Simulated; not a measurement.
Th+, 89 electrons, occupied as [Rn] 6d2 7s1 (not the ground configuration).

Method: scalar-relativistic Kohn-Sham, BLYP, spin-polarised, spherical densities, finite nucleus; open shells are filled with parallel spins first (spin-orbit coupling, left out, can overturn this in heavy ions); Fermi nuclear charge, rms radius 5.7848 fm; computed with a radial shooting solver on a logarithmic mesh with Libxc functionals.

Energy parts (eV):
| part | energy |
|---|---|
| total | -719318.45 |
| kinetic | 837542.98 |
| electron-nucleus | -1812625.94 |
| Hartree | 268127.32 |
| exchange-correlation | -12362.81 |

Orbitals (lengths in bohr, moments of r in powers of bohr; <r^-3> diverges for s and p1/2):
[
 {"orbital": "1s up", "occ.": "1", "eigenvalue (eV)": "-109925.1", "<1/r>": "117.9", "<r>": "0.01410", "<r^-3>": "-", "<r^2>": "0.0002786"},
 {"orbital": "1s down", "occ.": "1", "eigenvalue (eV)": "-109925.1", "<1/r>": "117.9", "<r>": "0.01410", "<r^-3>": "-", "<r^2>": "0.0002786"},
 {"orbital": "2s up", "occ.": "1", "eigenvalue (eV)": "-20391.46", "<1/r>": "27.78", "<r>": "0.05923", "<r^-3>": "-", "<r^2>": "0.004174"},
 {"orbital": "2s down", "occ.": "1", "eigenvalue (eV)": "-20391.43", "<1/r>": "27.78", "<r>": "0.05923", "<r^-3>": "-", "<r^2>": "0.004174"},
 {"orbital": "2p up", "occ.": "3", "eigenvalue (eV)": "-17078.80", "<1/r>": "23.49", "<r>": "0.05486", "<r^-3>": "43290", "<r^2>": "0.003689"},
 {"orbital": "2p down", "occ.": "3", "eigenvalue (eV)": "-17078.77", "<1/r>": "23.49", "<r>": "0.05486", "<r^-3>": "43290", "<r^2>": "0.003689"},
 {"orbital": "3s up", "occ.": "1", "eigenvalue (eV)": "-5115.190", "<1/r>": "10.26", "<r>": "0.1528", "<r^-3>": "-", "<r^2>": "0.02673"},
 {"orbital": "3s down", "occ.": "1", "eigenvalue (eV)": "-5115.173", "<1/r>": "10.26", "<r>": "0.1528", "<r^-3>": "-", "<r^2>": "0.02673"},
 {"orbital": "3p up", "occ.": "3", "eigenvalue (eV)": "-4189.718", "<1/r>": "9.045", "<r>": "0.1565", "<r^-3>": "10410", "<r^2>": "0.02842"},
 {"orbital": "3p down", "occ.": "3", "eigenvalue (eV)": "-4189.700", "<1/r>": "9.045", "<r>": "0.1565", "<r^-3>": "10410", "<r^2>": "0.02842"},
 {"orbital": "3d up", "occ.": "5", "eigenvalue (eV)": "-3356.353", "<1/r>": "8.414", "<r>": "0.1422", "<r^-3>": "1180", "<r^2>": "0.02364"},
 {"orbital": "3d down", "occ.": "5", "eigenvalue (eV)": "-3356.326", "<1/r>": "8.414", "<r>": "0.1422", "<r^-3>": "1180", "<r^2>": "0.02364"},
 {"orbital": "4s up", "occ.": "1", "eigenvalue (eV)": "-1290.009", "<1/r>": "4.469", "<r>": "0.3318", "<r^-3>": "-", "<r^2>": "0.1242"},
 {"orbital": "4s down", "occ.": "1", "eigenvalue (eV)": "-1289.975", "<1/r>": "4.469", "<r>": "0.3318", "<r^-3>": "-", "<r^2>": "0.1242"},
 {"orbital": "4p up", "occ.": "3", "eigenvalue (eV)": "-987.2401", "<1/r>": "3.953", "<r>": "0.3565", "<r^-3>": "2702", "<r^2>": "0.1443"},
 {"orbital": "4p down", "occ.": "3", "eigenvalue (eV)": "-987.2070", "<1/r>": "3.953", "<r>": "0.3565", "<r^-3>": "2702", "<r^2>": "0.1443"},
 {"orbital": "4d up", "occ.": "5", "eigenvalue (eV)": "-672.3035", "<1/r>": "3.570", "<r>": "0.3707", "<r^-3>": "277.6", "<r^2>": "0.1581"},
 {"orbital": "4d down", "occ.": "5", "eigenvalue (eV)": "-672.2647", "<1/r>": "3.570", "<r>": "0.3707", "<r^-3>": "277.6", "<r^2>": "0.1581"},
 {"orbital": "4f up", "occ.": "7", "eigenvalue (eV)": "-335.0915", "<1/r>": "3.221", "<r>": "0.3703", "<r^-3>": "61.16", "<r^2>": "0.1610"},
 {"orbital": "4f down", "occ.": "7", "eigenvalue (eV)": "-335.0499", "<1/r>": "3.221", "<r>": "0.3702", "<r^-3>": "61.17", "<r^2>": "0.1610"},
 {"orbital": "5s up", "occ.": "1", "eigenvalue (eV)": "-288.6199", "<1/r>": "1.995", "<r>": "0.6974", "<r^-3>": "-", "<r^2>": "0.5434"},
 {"orbital": "5s down", "occ.": "1", "eigenvalue (eV)": "-288.5103", "<1/r>": "1.995", "<r>": "0.6974", "<r^-3>": "-", "<r^2>": "0.5435"},
 {"orbital": "5p up", "occ.": "3", "eigenvalue (eV)": "-196.2640", "<1/r>": "1.725", "<r>": "0.7848", "<r^-3>": "619.2", "<r^2>": "0.6909"},
 {"orbital": "5p down", "occ.": "3", "eigenvalue (eV)": "-196.1571", "<1/r>": "1.725", "<r>": "0.7848", "<r^-3>": "619.1", "<r^2>": "0.6909"},
 {"orbital": "5d up", "occ.": "5", "eigenvalue (eV)": "-96.6013", "<1/r>": "1.420", "<r>": "0.9291", "<r^-3>": "50.99", "<r^2>": "0.9803"},
 {"orbital": "5d down", "occ.": "5", "eigenvalue (eV)": "-96.4894", "<1/r>": "1.421", "<r>": "0.9287", "<r^-3>": "51.01", "<r^2>": "0.9792"},
 {"orbital": "6s up", "occ.": "1", "eigenvalue (eV)": "-51.7487", "<1/r>": "0.8551", "<r>": "1.537", "<r^-3>": "-", "<r^2>": "2.638"},
 {"orbital": "6s down", "occ.": "1", "eigenvalue (eV)": "-51.3326", "<1/r>": "0.8598", "<r>": "1.530", "<r^-3>": "-", "<r^2>": "2.610"},
 {"orbital": "6p up", "occ.": "3", "eigenvalue (eV)": "-29.3438", "<1/r>": "0.6861", "<r>": "1.881", "<r^-3>": "102.2", "<r^2>": "3.975"},
 {"orbital": "6p down", "occ.": "3", "eigenvalue (eV)": "-28.6139", "<1/r>": "0.6933", "<r>": "1.864", "<r^-3>": "105.0", "<r^2>": "3.904"},
 {"orbital": "7s up", "occ.": "1", "eigenvalue (eV)": "-9.7844", "<1/r>": "0.3357", "<r>": "3.745", "<r^-3>": "-", "<r^2>": "15.64"},
 {"orbital": "6d up", "occ.": "2", "eigenvalue (eV)": "-8.9204", "<1/r>": "0.4339", "<r>": "2.926", "<r^-3>": "4.357", "<r^2>": "9.847"},
 {"orbital": "6d down", "occ.": "0", "eigenvalue (eV)": "-7.7731", "<1/r>": "0.4349", "<r>": "2.942", "<r^-3>": "4.449", "<r^2>": "10.03"},
 {"orbital": "7p up", "occ.": "0", "eigenvalue (eV)": "-5.6463", "<1/r>": "0.2552", "<r>": "4.903", "<r^-3>": "13.38", "<r^2>": "26.95"}
]

The highest occupied level is 6d up at -8.920 eV. The spin density at the nucleus is 153.6 e/bohr^3 (1s 0.5, 2s -0.4, 3s 0.0, 4s 0.5, 5s -0.2, 6s -14.9, 7s 168.2). Summed over all electrons, <r^2> = 84.69 bohr^2, which gives a Langevin (diamagnetic) susceptibility term of -67.1 x 10^-6 cm^3/mol. The electron density at the nucleus is 5.731e+06 e/bohr^3 (large components only). Spin moment in Bohr magnetons: 3.

Run time: the calculation behind this took 0.33 s on one thread (processor not recorded).
